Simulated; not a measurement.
The numbers below are computed, except where a source is named.
All-electron atom: the uranium ion U3+ in [Rn] 5f3. Level of theory: Dirac Kohn-Sham, BLYP, spin-unpolarised, spherical densities, finite nucleus; open shells are shared between the two j in proportion to 2j + 1; Fermi nuclear charge, rms radius 5.8571 fm (a radial shooting solver on a logarithmic mesh with Libxc functionals).

Normalised radial functions P(r) = r R(r) (large component), r in bohr:

```
   r/bohr * 5f5/2, o 5f7/2 (the largest magnitude, 0.888, reaches the edge; | marks zero, & curves that meet)
 0.001017                             &
 0.001389                             &
 0.001898                             &
 0.002592                             &
 0.003542                             &
 0.004838                             &
  0.00661                             &
  0.00903                             &
  0.01234                             &
  0.01699                             &
  0.02321                             &
  0.03171                             &
  0.04332                             o*
  0.05918                             |&
  0.08085                             |  &
   0.1104                             |     &
   0.1509                             |        o*
   0.2061                             |            &
   0.2816                             |           &
   0.3847                             |    &
   0.5256                     *o      |
   0.7181        *o                   |
    0.981  *o                         |
     1.34    &                        |
    1.831          o*                 |
    2.501                  o*         |
    3.417                        &    |
    4.668                            &|
    6.378                             &
    8.713                             &
```

5f5/2: eigenvalue -25.824 eV, 1 radial node at r = 0.435 bohr, <r> = 1.40 bohr, 90 % of the charge inside 2.25 bohr. 5f7/2: eigenvalue -24.950 eV, 1 radial node at r = 0.442 bohr, <r> = 1.44 bohr, 90 % of the charge inside 2.32 bohr.

Cost: the calculation behind this took 0.26 s (wall time) on one thread (processor not recorded).
